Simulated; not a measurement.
Results of a calculation; reference values are marked as such.
All-electron atom: Ne+ in [He] 2s1 2p5 3p1 (not the ground configuration).

Level of theory: Dirac Kohn-Sham, PBE, spin-unpolarised, spherical densities, point nucleus; open shells fill j = l - 1/2 first (a radial shooting solver on a logarithmic mesh with Libxc functionals).

Energy parts (Ry):
total: -252.22348
kinetic: 252.31153
electron-nucleus: -590.04314
Hartree: 107.93437
exchange-correlation: -22.42625

Orbitals (lengths in bohr, moments of r in powers of bohr):
| orbital | occ. | eigenvalue (Ry) | <1/r> | <r> | <r^2> |
|---|---|---|---|---|---|
| 1s1/2 | 2 | -64.07379 | 9.634 | 0.1578 | 0.03360 |
| 2s1/2 | 1 | -5.09970 | 1.751 | 0.8333 | 0.8318 |
| 2p1/2 | 2 | -3.38643 | 1.627 | 0.8192 | 0.8518 |
| 2p3/2 | 3 | -3.37666 | 1.623 | 0.8208 | 0.8551 |
| 3s1/2 | 0 | -0.80468 | 0.4384 | 3.071 | 10.83 |
| 3p1/2 | 1 | -0.54608 | 0.3606 | 3.670 | 15.56 |
| 3p3/2 | 0 | -0.54544 | 0.3602 | 3.674 | 15.59 |
| 3d3/2 | 0 | -0.26713 | 0.2347 | 5.108 | 30.37 |
| 3d5/2 | 0 | -0.26712 | 0.2347 | 5.108 | 30.38 |

The highest occupied level is 3p1/2 at -7.430 eV. The configuration is held as typed, so some empty levels lie below it. Summed over all electrons, <r^2> = 20.72 bohr^2, which gives a Langevin (diamagnetic) susceptibility term of -16.4 x 10^-6 cm^3/mol.

Timing: the calculation behind this took 0.1 s of wall time on one thread of Intel Xeon Platinum 8488C. The host was shared with other jobs.
